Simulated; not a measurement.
Ga III, configuration [Ar] 3d10 4s1 (the NIST ground configuration).

Calculated with a radial shooting solver on a logarithmic mesh with Libxc functionals: scalar-relativistic Kohn-Sham, PBE, spin-unpolarised, spherical densities, point nucleus.

Energy parts (hartree):
total: -1942.95234
kinetic: 1976.02983
electron-nucleus: -4660.93372
Hartree: 816.95925
exchange-correlation: -75.00771

Orbitals (lengths in bohr, moments of r in powers of bohr; <r^-3> diverges for s and p1/2; r(max) is where P^2 peaks):
\begin{tabular}{lrrrrr}
orbital & occ. & eigenvalue (hartree) & <r^-3> & <r> & r(max) \\ \hline
1s & 2 & -376.7000 & - & 0.04860 & 0.03178 \\
2s & 2 & -47.13263 & - & 0.2178 & 0.1824 \\
2p & 6 & -41.12570 & 890.8 & 0.1907 & 0.1464 \\
3s & 2 & -6.19076 & - & 0.6519 & 0.5646 \\
3p & 6 & -4.38038 & 117.6 & 0.6791 & 0.5670 \\
3d & 10 & -1.44639 & 11.79 & 0.7980 & 0.5335 \\
4s & 1 & -0.95804 & - & 2.077 & 1.778 \\
\end{tabular}

The highest occupied level is 4s at -26.070 eV. For comparison, the ionisation energy in NIST's Atomic Spectra Database is 30.726 eV (measured). In exact Kohn-Sham theory the highest level is minus the ionisation energy, but local and semilocal functionals leave it too shallow, through self-interaction and a potential that decays too fast; potentials with the right tail come closer.

Beside tabulated values, note that spin-unpolarised runs miss the spin-polarisation part of the exchange energy of open shells.

The calculation behind this needed 0.1 s of wall time on one thread (processor not recorded).
